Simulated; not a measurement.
Ideal-gas functions of C3H3LiO2, SMILES `[Li-]1[O]C=CC=[O+]1` at 500 K and 1 bar, from a frequency run at PBE0-D4/def2-TZVP.

Molar mass 78.0 g/mol, point group C2v (symmetry number 2), electronic degeneracy 1, moments of inertia 68.747, 112.762, 181.508 u Å². Harmonic wavenumbers (cm⁻¹, unscaled): 197, 255, 267, 421, 501, 585, 654, 792, 932, 1009, 1011, 1054, 1152, 1385, 1422, 1534, 1561, 1698, 2999, 3000, 3216.

Use S(trans) = R[1.5 ln M + 2.5 ln T − 1.1517]; rotational temperatures θ = 24.2544 K / I; S(rot) = R[ln(√π/σ · √(T³/θAθBθC)) + 1.5]; for each mode x = 1.438777 ν̃/T, S = R[x/(eˣ − 1) − ln(1 − e⁻ˣ)] and H = RT x/(eˣ − 1); 1 cm⁻¹ = 0.0119627 kJ/mol; R = 8.31446 J/(mol·K).

**Question.** By hand: the entropy, in J/(mol·K).

**Answer.** Translation 173.9. Rotation: θ = 0.3528, 0.2151, 0.1336 K, giving 108.1. Vibration, mode by mode: 13.14, 11.07, 10.71, 7.21, 5.96, 4.90, 4.18, 3.06, 2.23, 1.87, 1.86, 1.69, 1.35, 0.78, 0.72, 0.55, 0.52, 0.37, 0.01, 0.01, 0.01, in all 72.2. Electronic 0.0. Sum 354.2 J/(mol·K).

**Question.** By hand: H − E and G − E in kJ/mol, counted from the electronic energy.

**Answer.** Zero-point energy ½ × 25645 × 0.0119627 = 153.4; thermal vibration 21.3; translation, rotation and pV give 4 RT = 16.6. H − E = 191.3 kJ/mol, and G − E = 191.3 − 500 × 354.2/1000 = 14.2 kJ/mol.

Vibration gives 20 % of the entropy.

Wall-clock times of runs on this molecule (9 atoms): PBE0-D4/def2-TZVP relaxation, 27 s; PBE0-D4/def2-TZVP vibrational analysis, 3.9 min. They ran on 2 threads (processor not recorded). The program was a development build.
